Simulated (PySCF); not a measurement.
# A series of derivatives of CC=C(C)C(Cl)Cl

Parent skeleton `[CH3:1][CH:2]=[C:3]([CH3:4])[CH:5]([Cl:6])[Cl:7]`; one hydrogen on atom 1 is replaced by X. Hydrogens on one atom are averaged.

[PySCF: GFN2-xTB geometry; shieldings: GIAO PBE0/pcSseg-1; equivalent nuclei averaged; single conformer; no relativistic terms; no solvent model]

δ = σ(ref) − σ, references computed at the same level: ¹³C (σref 186.93) and ¹H (σref 31.72) vs TMS; ³⁵Cl (σref 949.78) against HCl.

**Question.** Give δ (ppm) for X = cPr, vinyl, isopropenyl, COOH, OCHO, F, allyl, CH2NH2, CONH2.

**Answer.** 
```tsv
X	SMILES	C1	C2	C3	C4	C5	Cl6/Cl7	H(C1)	H(C2)	H(C4)
cPr	C/C(=C/CC1CC1)C(Cl)Cl	37.6	137.9	141.9	20.1	83.8	292.2	1.91	5.83	2.21
vinyl	C=CC/C=C(\C)C(Cl)Cl	39.1	134.2	143.9	12.2	92.3	289.4	2.92	5.65	2.16
isopropenyl	C=C(C)C/C=C(\C)C(Cl)Cl	42.0	136.1	144.6	12.6	92.6	290.4	2.87	5.63	2.16
COOH	C/C(=C/CC(=O)O)C(Cl)Cl	36.2	139.3	147.6	26.2	84.0	304.5	3.73	6.14	1.99
OCHO	C/C(=C\COC=O)C(Cl)Cl	64.8	132.1	144.2	14.5	90.9	293.4	4.97	6.08	2.00
F	C/C(=C/CF)C(Cl)Cl	88.0	129.6	144.1	21.3	83.9	278.4	5.58	5.12	2.25
allyl	C=CCC/C=C(/C)C(Cl)Cl	33.1	136.5	144.0	20.0	83.5	286.1	2.11	5.85	2.17
CH2NH2	C/C(=C/CCN)C(Cl)Cl	42.2	133.0	144.0	19.8	83.5	287.0	2.04	5.68	2.16
CONH2	C/C(=C\CC(N)=O)C(Cl)Cl	39.4	133.3	147.2	12.3	92.2	292.1	3.06	5.99	2.24
```

**Question.** Which position responds most, and to which substituents?

**Answer.** C1: from 33.1 ppm with allyl to 88.0 ppm with F.

Timing: 9 timed runs behind this (PBE0/pcSseg-1 NMR shielding; inputs of 15 to 22 atoms) needed 45 s to 2 min of wall time each (median 72 s), on one thread of Intel Xeon or Intel Xeon at 2.5 GHz. The hosts were shared with other jobs.
